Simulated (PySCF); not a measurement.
# Telling isomers of C$_{5}$H$_{9}$FO$_{3}$Si apart by NMR

Theoretical values (PySCF 2.14): PBE0/pcSseg-1 with gauge-including orbitals, geometry: GFN2-xTB. Single conformer, fast rotation and ring inversion assumed for equivalent nuclei, isolated molecule, non-relativistic.

Referencing at the same level of theory: TMS for ¹H and ¹³C. Splittings of carbon signals by F and P are missing where no couplings were computed. Where no couplings were computed, multiplicities follow the n + 1 count of equivalent neighbours, and m marks all less simple cases (inequivalent or close neighbours, rings, F or P nearby). Acid and N–H amide carbonyl carbons lie up to 10 ppm further downfield in solution (hydrogen bonding). Shifts are as computed. Against solution values, carbons near 30 ppm lie about +3 ppm off and those near 130 ppm about +5 ppm. Of 1309 compounds with measured shifts, 239 miss one by over three times the rms of a fit or turn the order of signals round; such compounds aren't used in these exercises. OH and NH positions are gas-phase values without hydrogen bonding to other molecules.

(1) Tabulate the signals of `CC(=O)[C@@H]1[C@H](O[SiH3])O[C@H]1F`, `C/C(=C/C(=O)O)O[SiH2]CF`, `O=C(O)/C=C(/CCF)[SiH2]O` and their relative energies.

(2) What is the quickest way to tell C/C(=C/C(=O)O)O[SiH2]CF from O=C(O)/C=C(/CCF)[SiH2]O?

(3) What is the quickest way to tell CC(=O)[C@@H]1[C@H](O[SiH3])O[C@H]1F from C/C(=C/C(=O)O)O[SiH2]CF?

(4) What is the quickest way to tell CC(=O)[C@@H]1[C@H](O[SiH3])O[C@H]1F from O=C(O)/C=C(/CCF)[SiH2]O?

Results:

(1) 
| SMILES | carbon types | δC | δH | E rel. (kcal/mol) |
| --- | --- | --- | --- | --- |
| CC(=O)[C@@H]1[C@H](O[SiH3])O[C@H]1F | 1×C 3×CH 1×CH3 | 207.8, 113.9, 99.7, 63.7, 32.4 | 6.75 (m, 1H), 6.36 (m, 1H), 4.77 (s, 3H), 3.55 (m, 1H), 2.40 (s, 3H) | 30.4 |
| C/C(=C/C(=O)O)O[SiH2]CF | 2×C 1×CH 1×CH2 1×CH3 | 176.7, 170.9, 103.9, 78.4, 26.2 | 5.63 (br s, 1H), 5.43 (s, 1H), 5.20 (m, 2H), 5.18 (m, 2H), 2.08 (s, 3H) | 11.5 |
| O=C(O)/C=C(/CCF)[SiH2]O | 2×C 1×CH 2×CH2 | 188.8, 175.1, 133.1, 90.0, 45.5 | 6.49 (s, 1H), 6.39 (br s, 1H), 5.02 (s, 2H), 4.73 (m, 2H), 2.85 (m, 2H), 2.37 (br s, 1H) | 0.0 |

Energies are electronic energies at PBE0/pcSseg-1 on these geometries, without zero-point or thermal terms, each for the one conformer computed, which needn't be the lowest.

(2) Both give the same number of carbon signals, but DEPT or the intensities differ. The first has an allylic methyl carbon (CH3) at 26.2 ppm, the second an allylic sp3 CH2 at 45.5 ppm. Their most deshielded carbons lie at 176.7 and 188.8 ppm. In the proton spectra the most deshielded non-exchanging signals are 5.43 (s, 1H) and 6.49 (s, 1H).

(3) Both give the same number of carbon signals, but DEPT or the intensities differ. The first has an sp3 CH α to a carbonyl at 63.7 ppm, the second an sp3 CH2 bonded to F and Si at 78.4 ppm. Their most deshielded carbons lie at 207.8 and 176.7 ppm. In the proton spectra the most deshielded non-exchanging signals are 6.75 (m, 1H) and 5.43 (s, 1H).

(4) Both give the same number of carbon signals, but DEPT or the intensities differ. The first has an sp3 CH α to a carbonyl at 63.7 ppm, the second an sp3 CH2 bonded to F at 90.0 ppm. Their most deshielded carbons lie at 207.8 and 188.8 ppm.

Cost: 3 timed runs behind this (PBE0/pcSseg-1 NMR shielding; inputs of 19 atoms) needed 39 to 69 s of wall time each, on one thread of Arm Neoverse V1 or Arm Neoverse V2. The hosts were shared with other jobs, which can slow a run.
